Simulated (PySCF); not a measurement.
Zero-point energy (kcal/mol) of eight compounds of closed-shell metals: PBE-D3(BJ) beside B3LYP-D3(BJ), computed with PySCF for isolated molecules in the bases named; differences from unrounded values. The eight are the first of their class met in an unordered collection, after screening for sound electronic states; none was chosen by its value. Each level has its own optimised geometry.

```csv
molecule,basis,B3LYP-D3(BJ),PBE-D3(BJ),difference
"C2H6BrNZn, SMILES C[N]([Zn][Br])C",def2-SVP,51.05,[?],[?]
"BrHSeZn, SMILES [SeH][Zn][Br]",def2-SVP,5.28,[?],[?]
"Al(H)(F)(OEt) (C₂H₆AlFO), SMILES [O]([AlH][F])CC",def2-SVP,50.01,[?],[?]
"AlCl2HSe, SMILES [Cl][Al]([Cl])[SeH]",def2-SVP,7.36,7.17,-0.19
"Ga(All)(H)2 (C3H7Ga), SMILES C=C[CH2][GaH2]",def2-SVP,51.83,50.76,-1.07
"Al(H)(Et)(vinyl) (C₄H₉Al), SMILES C=[CH][AlH][CH2]C",def2-SVP,70.64,68.78,-1.87
"Ga(Cl)2(OH)(OH2) (Cl2GaH3O2), SMILES O.[OH][Ga]([Cl])[Cl] (of its parts, which are bonded in the computed structure), neutral, multiplicity 1",def2-SVP,25.84,25.22,-0.62
"F2GaH3OSi, SMILES [O]([Ga]([F])[F])[SiH3]",def2-SVP,21.16,20.44,-0.73
```

Some entries are withheld; supply them. (An estimate is asked for; the answer gives what the named calculation found.)


- Al(H)(F)(OEt) (C₂H₆AlFO), SMILES [O]([AlH][F])CC, PBE-D3(BJ): 48.65
- Al(H)(F)(OEt) (C₂H₆AlFO), SMILES [O]([AlH][F])CC, difference: -1.37
- BrHSeZn, SMILES [SeH][Zn][Br], PBE-D3(BJ): 5.18
- BrHSeZn, SMILES [SeH][Zn][Br], difference: -0.10
- C2H6BrNZn, SMILES C[N]([Zn][Br])C, PBE-D3(BJ): 49.77
- C2H6BrNZn, SMILES C[N]([Zn][Br])C, difference: -1.28

PBE-D3(BJ) lies below B3LYP-D3(BJ) in 8 and above it in 0 of the eight; the mean signed difference is -0.90 and the largest -1.87 kcal/mol.
